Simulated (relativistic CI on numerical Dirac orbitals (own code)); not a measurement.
**Level scheme of Bk61+**

Method of calculation: Dirac-Coulomb-Breit CI, KLI orbitals optimised for each configuration, model QED, unscaled Slater integrals (own radial code, finite nucleus).

CI space (outside the closed core [Ar] 3d10): 4s2 4p6, 4s2 4p5 4d, 4s2 4p5 4f, 4s 4p6 4d, 4s 4p6 4f, 4s2 4p5 5s, 4p6 4d 4f, 4p6 4d2, 4p5 4d3, 4p5 4d2 4f, 4p5 4d2 5s, 4p6 4f2, 4p5 4d 4f2, 4p5 4f3, 4p5 4f2 5s. Double excitations out of closed p, d and f shells are left out; levels of such configurations are missing from the list, as are those of other unlisted configurations, and high levels can miss mixing partners.

```
No.  Configuration  Term  J  E (10³ cm⁻¹)    %  Next component (%)  Landé g        jj configuration (%)
  1        4s2 4p6    1S  0           0.0  100                                             closed (100)
  2     4s2 4p5 4d   3P°  0        1875.6  100                                      4p3/2^3 4d3/2 (100)
  3     4s2 4p5 4d   3P°  1        1946.1   65              33 3D°    1.147          4p3/2^3 4d3/2 (98)
  4     4s2 4p5 4d   3F°  3        1965.8   55              38 1F°    1.060         4p3/2^3 4d3/2 (100)
  5     4s2 4p5 4d   3D°  2        1984.2   53              19 3F°    1.063         4p3/2^3 4d3/2 (100)
  6     4s2 4p5 4d   3F°  4        2569.9  100                        1.241         4p3/2^3 4d5/2 (100)
  7     4s2 4p5 4d   1D°  2        2600.8   47              43 3P°    1.200         4p3/2^3 4d5/2 (100)
  8     4s2 4p5 4d   3D°  3        2664.2   70              28 1F°    1.226         4p3/2^3 4d5/2 (100)
  9     4s2 4p5 4d   1P°  1        2875.2   56              22 3D°    0.992          4p3/2^3 4d5/2 (97)
 10     4s2 4p5 4f    3D  1        4858.3   99      1 4s 4p6 4d 3D    0.491          4p3/2^3 4f5/2 (99)
 11     4s2 4p5 4f    3D  2        4929.1   60               38 3F    0.965          4p3/2^3 4f5/2 (92)
 12     4s2 4p5 4f    3G  4        4930.7   55               41 1G    1.028         4p3/2^3 4f5/2 (100)
 13     4s2 4p5 4f    3F  3        4971.0   52               23 3G    0.995         4p3/2^3 4f5/2 (100)
 14     4s2 4p5 4f    3G  5        5100.1  100                        1.191         4p3/2^3 4f7/2 (100)
 15     4s2 4p5 4f    1F  3        5136.3   45               41 3D    1.129          4p3/2^3 4f7/2 (99)
 16     4s2 4p5 4f    3F  4        5181.9   70               25 1G    1.170         4p3/2^3 4f7/2 (100)
 17     4s2 4p5 4f    1D  2        5190.4   64               19 3D    0.967          4p3/2^3 4f7/2 (93)
 18     4s2 4p5 4d   3F°  2        5199.8   74              21 1D°    0.758   4p1/2 4p3/2^4 4d3/2 (100)
 19     4s2 4p5 4d   3D°  1        5431.4   45              42 1P°    0.833    4p1/2 4p3/2^4 4d3/2 (99)
 20     4s2 4p5 4d   3P°  2        5857.6   46              37 3D°    1.274   4p1/2 4p3/2^4 4d5/2 (100)
 21     4s2 4p5 4d   3F°  3        5888.1   43              34 1F°    1.101   4p1/2 4p3/2^4 4d5/2 (100)
 22      4s 4p6 4d    3D  1        6740.2   99     1 4s2 4p5 4f 3D    0.490               4s 4d3/2 (99)
 23      4s 4p6 4d    3D  2        6777.7   68               31 1D    1.102               4s 4d3/2 (98)
 24      4s 4p6 4d    3D  3        7365.3   98     1 4s2 4p5 4f 3F    1.320               4s 4d5/2 (98)
 25      4s 4p6 4d    1D  2        7466.0   69               31 3D    1.042               4s 4d5/2 (99)
 26     4s2 4p5 4f    3G  3        8182.5   73               19 1F    0.817   4p1/2 4p3/2^4 4f5/2 (100)
 27     4s2 4p5 4f    3F  2        8263.9   44               35 1D    0.880    4p1/2 4p3/2^4 4f5/2 (99)
 28     4s2 4p5 4f    3D  3        8397.2   52               30 3F    1.194    4p1/2 4p3/2^4 4f7/2 (98)
 29     4s2 4p5 4f    3G  4        8401.7   41               34 1G    1.076   4p1/2 4p3/2^4 4f7/2 (100)
 30      4s 4p6 4f   3F°  2        9708.1  100                        0.658              4s 4f5/2 (100)
 31      4s 4p6 4f   3F°  3        9729.5   72              28 1F°    1.050               4s 4f5/2 (98)
 32      4s 4p6 4f   3F°  4        9902.3  100                        1.241              4s 4f7/2 (100)
 33      4s 4p6 4f   1F°  3        9948.5   72              28 3F°    1.016               4s 4f7/2 (98)
 34     4s2 4p5 5s   3P°  2       11345.9  100                        1.491            4p3/2^3 5s (100)
 35     4s2 4p5 5s   1P°  1       11370.5   66              34 3P°    1.158            4p3/2^3 5s (100)
 36        4p6 4d2    3F  2       13523.4   71               25 1D    0.773                4d3/2^2 (99)
 37        4p6 4d2    3P  0       13636.1   66               34 1S                         4d3/2^2 (99)
 38        4p6 4d2    3F  3       14154.7  100                        1.074           4d3/2 4d5/2 (100)
 39        4p6 4d2    3P  2       14204.8   50               27 1D    1.166            4d3/2 4d5/2 (99)
 40        4p6 4d2    1G  4       14223.2   75               25 3F    1.053            4d3/2 4d5/2 (99)
 41        4p6 4d2    3P  1       14223.9   99                        1.492            4d3/2 4d5/2 (99)
 42     4s2 4p5 5s   3P°  0       14628.0  100                                   4p1/2 4p3/2^4 5s (100)
 43     4s2 4p5 5s   3P°  1       14639.6   66              34 1P°    1.321      4p1/2 4p3/2^4 5s (100)
 44        4p6 4d2    3F  4       14826.0   75               25 1G    1.179                4d5/2^2 (99)
 45        4p6 4d2    1D  2       14868.4   47               46 3P    1.199                4d5/2^2 (99)
 46        4p6 4d2    1S  0       14984.5   66               34 3P                         4d5/2^2 (99)
 47        4p5 4d3   3D°  2       15403.1   28              17 5F°    1.086        4p3/2^3 4d3/2^3 (98)
 48        4p5 4d3   5D°  1       15436.3   25              23 3P°    1.027        4p3/2^3 4d3/2^3 (96)
 49        4p5 4d3   3P°  0       15446.4   49              44 5D°                 4p3/2^3 4d3/2^3 (99)
 50        4p5 4d3   3F°  3       15463.0   26              18 3G°    1.060        4p3/2^3 4d3/2^3 (99)
 51        4p5 4d3   5F°  3       15982.9   37              22 3D°    1.268  4p3/2^3 4d3/2^2 4d5/2 (98)
 52        4p5 4d3   5S°  2       16013.7   26              23 3P°    1.494  4p3/2^3 4d3/2^2 4d5/2 (98)
 53        4p5 4d3   5G°  4       16018.6   31              22 3F°    1.185  4p3/2^3 4d3/2^2 4d5/2 (99)
 54        4p5 4d3   5D°  2       16044.0   38              33 3F°    1.112  4p3/2^3 4d3/2^2 4d5/2 (97)
 55        4p5 4d3   5D°  1       16048.2   40              33 3D°    1.004  4p3/2^3 4d3/2^2 4d5/2 (99)
 56        4p5 4d3   5D°  0       16061.8   40              38 3P°           4p3/2^3 4d3/2^2 4d5/2 (97)
 57        4p5 4d3   3G°  5       16064.3   33              33 3H°    1.136  4p3/2^3 4d3/2^2 4d5/2 (98)
 58        4p5 4d3   3G°  3       16066.4   43              21 3F°    1.027  4p3/2^3 4d3/2^2 4d5/2 (98)
 59        4p5 4d3   3F°  4       16067.1   29              21 3H°    1.078  4p3/2^3 4d3/2^2 4d5/2 (98)
 60        4p5 4d3   3H°  6       16072.2   42              26 3I°    1.104  4p3/2^3 4d3/2^2 4d5/2 (99)
 61        4p5 4d3   3G°  4       16107.9   33              23 3F°    1.090  4p3/2^3 4d3/2^2 4d5/2 (99)
 62        4p5 4d3   3D°  2       16113.3   33              24 5D°    1.200  4p3/2^3 4d3/2^2 4d5/2 (98)
 63        4p5 4d3   3S°  1       16113.9   32              26 3P°    1.612  4p3/2^3 4d3/2^2 4d5/2 (98)
 64        4p5 4d3   3G°  3       16124.6   27              22 3F°    1.135  4p3/2^3 4d3/2^2 4d5/2 (97)
 65        4p5 4d3   1H°  5       16159.3   32              31 3G°    1.066  4p3/2^3 4d3/2^2 4d5/2 (99)
 66        4p5 4d3   3G°  3       16187.6   43    23 4p6 4d 4f 3G°    0.847  4p3/2^3 4d3/2^2 4d5/2 (66)
 67        4p5 4d3   3F°  4       16200.3   41              19 3G°    1.193  4p3/2^3 4d3/2^2 4d5/2 (98)
 68        4p5 4d3   3P°  2       16215.5   28              21 3D°    1.178  4p3/2^3 4d3/2^2 4d5/2 (95)
 69        4p5 4d3   3F°  2       16243.4   29    18 4p6 4d 4f 3F°    0.881  4p3/2^3 4d3/2^2 4d5/2 (67)
 70        4p5 4d3   3D°  3       16275.5   45              16 3F°    1.232  4p3/2^3 4d3/2^2 4d5/2 (97)
```

Energies count from the lowest computed level; ° marks odd parity. Filled j subshells are mostly left out of the jj labels.

The mean weight of the leading LS term, summed over parents, in these 70 levels is 59 %, and that of the leading jj configuration (from the same eigenvectors) 98 %, so jj coupling describes them better and the LS labels are nominal.

At this charge energies of transitions that change n are usually good to better than 1 %, and those within a shell (Δn = 0) to a few per cent.

LS names give the leading component of a level, which can be under half, so a name can repeat, a term be missing and a line seem to break the LS rules.

Timing: the calculation behind this took 1.5 s on one thread of Arm Neoverse V1. The host was shared with other jobs.
